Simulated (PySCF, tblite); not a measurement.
Isomers of C5H9O2S (doublet state), one GFN2-xTB conformer each. Single-point energies are computed at B3LYP/pcH-1 (PySCF, gas phase, no added dispersion term), electronic only. GFN2-xTB treats the open shell by occupation alone, and not every SCF solution was tested for stability.

```json
{"SMILES": "CC[C](C=O)[S@@](C)=O", "GFN2-xTB relative energy (kJ/mol)": "50.4"}
{"SMILES": "O=S1(=O)CC[CH]CC1", "GFN2-xTB relative energy (kJ/mol)": "17.6"}
{"SMILES": "C[C@@H]1[CH]CCS1(=O)=O", "GFN2-xTB relative energy (kJ/mol)": "0.0"}
```

Conformers: `[CH3:1][CH2:2][C:3]([CH:4]=[O:5])[S@@:6]([CH3:7])=[O:8]` (doublet state) with C1–C2–C3–C4 -148°, C2–C3–C4–O5 -3°, C2–C3–S6–C7 79°; `[O:1]=[S:2]1(=[O:3])[CH2:4][CH2:5][CH:6][CH2:7][CH2:8]1` (doublet state) with O1–S2–C4–C5 58°, S2–C4–C5–C6 59°, C4–C5–C6–C7 -63°, C5–C6–C7–C8 63°; `[CH3:1][C@@H:2]1[CH:3][CH2:4][CH2:5][S:6]1(=[O:7])=[O:8]` (doublet state) with C1–C2–C3–C4 -162°, C2–C3–C4–C5 54°, C3–C4–C5–S6 -32°, C4–C5–S6–O7 122°.

Problem. What does B3LYP/pcH-1 give for the same structures?

Solution. 
```json
{"SMILES": "CC[C](C=O)[S@@](C)=O", "B3LYP/pcH-1 E (Eh)": "-744.51072", "B3LYP/pcH-1 (kJ/mol)": "0.0", "GFN2-xTB (kJ/mol)": "50.4", "point group": "C1"}
{"SMILES": "O=S1(=O)CC[CH]CC1", "B3LYP/pcH-1 E (Eh)": "-744.49258", "B3LYP/pcH-1 (kJ/mol)": "47.6", "GFN2-xTB (kJ/mol)": "17.6", "point group": "Cs"}
{"SMILES": "C[C@@H]1[CH]CCS1(=O)=O", "B3LYP/pcH-1 E (Eh)": "-744.48909", "B3LYP/pcH-1 (kJ/mol)": "56.8", "GFN2-xTB (kJ/mol)": "0.0", "point group": "C1"}
```

GFN2-xTB puts C[C@@H]1[CH]CCS1(=O)=O lowest instead; measured from each level's own lowest isomer, the values differ by up to 56.8 kJ/mol (C[C@@H]1[CH]CCS1(=O)=O: 0.0 against 56.8). Neighbours under 21 kJ/mol apart (O=S1(=O)CC[CH]CC1 and C[C@@H]1[CH]CCS1(=O)=O) can change places with a better method, another conformer or zero-point energy.

Problem. What happens when harmonic zero-point energies from GFN2-xTB frequencies are added?

Solution. 
| SMILES | ZPE (kJ/mol) | electronic (kJ/mol) | with ZPE (kJ/mol) |
| --- | --- | --- | --- |
| CC[C](C=O)[S@@](C)=O | 340.4 | 0.0 | 0.0 |
| O=S1(=O)CC[CH]CC1 | 349.2 | 47.6 | 56.4 |
| C[C@@H]1[CH]CCS1(=O)=O | 347.4 | 56.8 | 63.7 |

The zero-point energies span 8.8 kJ/mol. The order is unchanged.

Problem. As an exercise, what shares would exp(−E/RT) give at 2000 K from these electronic energies alone (no entropy, no degeneracies)?

Solution. RT = 16.629 kJ/mol: CC[C](C=O)[S@@](C)=O 91.7 %, O=S1(=O)CC[CH]CC1 5.2 %, C[C@@H]1[CH]CCS1(=O)=O 3.0 %.

Wall-clock times with 17 atoms in the input: PySCF (3 runs), 2 to 2.3 min each. They ran on one thread of Arm Neoverse V1 or Arm Neoverse V2. The times give a sense of scale. The hosts were shared with other jobs, which can slow a run.
